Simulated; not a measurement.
The argon ion Ar+, configuration [Ne] 3s2 3p5 (the NIST ground configuration). Method: non-relativistic Kohn-Sham, BLYP, spin-polarised, spherical densities, point nucleus; open shells are filled with parallel spins first; computed with a radial shooting solver on a logarithmic mesh with Libxc functionals.

Local quantities along the radius. ELF = 1/(1 + alpha^2) is the electron localisation function; alpha = (tau - tau_W)/tau_unif compares the Pauli kinetic energy density with that of the uniform gas (summed over spins); r v_xc is r times the local exchange-correlation potential of spin up (hartree bohr).

r (bohr),ELF,alpha,r v_xc
0.004521,1.000,0.01202,-0.1057
0.005097,1.000,0.01236,-0.1137
0.005747,1.000,0.01275,-0.1226
0.006479,1.000,0.01322,-0.1324
0.007306,1.000,0.01376,-0.1432
0.008237,1.000,0.01440,-0.1552
0.009287,1.000,0.01515,-0.1683
0.01047,1.000,0.01606,-0.1827
0.01181,1.000,0.01714,-0.1984
0.01331,1.000,0.01845,-0.2155
0.01501,1.000,0.02006,-0.2339
0.01692,1.000,0.02204,-0.2537
0.01908,0.999,0.02451,-0.2749
0.02151,0.999,0.02764,-0.2972
0.02426,0.999,0.03165,-0.3206
0.02735,0.999,0.03689,-0.3449
0.03083,0.998,0.04384,-0.3697
0.03477,0.997,0.05326,-0.3946
0.0392,0.996,0.06629,-0.4190
0.0442,0.993,0.08475,-0.4425
0.04983,0.988,0.1115,-0.4644
0.05618,0.978,0.1514,-0.4839
0.06335,0.957,0.2120,-0.5003
0.07142,0.915,0.3056,-0.5131
0.08053,0.831,0.4507,-0.5222
0.0908,0.690,0.6702,-0.5279
0.1024,0.510,0.9794,-0.5312
0.1154,0.354,1.350,-0.5337
0.1312,0.261,1.683,-0.5383
0.1479,0.244,1.762,-0.5505
0.1668,0.290,1.564,-0.5816
0.188,0.400,1.224,-0.6353
0.212,0.550,0.9042,-0.6995
0.239,0.688,0.6734,-0.7595
0.2695,0.782,0.5282,-0.8080
0.3039,0.834,0.4457,-0.8418
0.3426,0.857,0.4092,-0.8585
0.3863,0.853,0.4146,-0.8561
0.4356,0.814,0.4776,-0.8338
0.4911,0.701,0.6530,-0.7942
0.5537,0.463,1.077,-0.7455
0.6243,0.211,1.931,-0.7007
0.7039,0.108,2.875,-0.6615
0.7936,0.120,2.702,-0.6425
0.8948,0.272,1.638,-0.7312
1.009,0.571,0.8664,-0.8436
1.138,0.781,0.5290,-0.9088
1.283,0.858,0.4075,-0.9368
1.446,0.875,0.3785,-0.9361
1.63,0.863,0.3982,-0.9093
1.838,0.827,0.4572,-0.8591
2.073,0.759,0.5636,-0.7903
2.337,0.645,0.7415,-0.7110
2.635,0.481,1.039,-0.6324
2.971,0.293,1.553,-0.5660
3.35,0.140,2.482,-0.5154
3.777,0.052,4.277,-0.4626
4.258,0.015,8.050,-0.3721
4.801,0.004,16.76,-0.2684
5.413,0.001,39.04,-0.2091

On this mesh the ELF has minima near r = 0.15, 0.70 bohr, which separate the shells, and maxima near 0.34 (0.86), 1.4 (0.87).

Run time: the run behind this took 0.14 s of wall time on one thread (processor not recorded).
